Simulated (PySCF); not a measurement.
## Relaxation of singlet H₂ThS

Level of theory: PySCF, B3LYP, basis Th Stuttgart RSC 1997 with ECP60, S def2-SVP, H def2-SVP (scalar-relativistic core potentials, no spin–orbit coupling, density fitting). A (50,194) grid was used.

A hand-made trigonal planar start, of C2v symmetry, held to at least that symmetry:

Coordinates in bohr (charge 0 multiplicity 1):
```
Th    0.2617    0.4533    0.0000
S    -1.9776   -3.4253    0.0000
H     4.1735    0.4533    0.0000
H    -1.6941    3.8410    0.0000
```

What does it relax to?

It ends at C2v with Th–H 2.120 Å (×2), Th–S 2.417 Å; H–Th–H 117.3°, H–Th–S 121.4° (×2) (after a last refinement on a finer grid). A frequency run shows 1 imaginary mode, down to 349i cm⁻¹, so it is a saddle point. Other isomers or separated fragments may lie lower.

How much energy is released, and in how many steps?

4.9 kJ/mol in 5 steps.

Stability towards spin polarisation was not tested. Spin–orbit coupling, left out here, can matter for elements this heavy.

The relaxation took 26 s on 2 threads of a shared Arm Neoverse V1 host, with 115 basis functions and 6 gradients; the process peaked at 0.83 GiB.
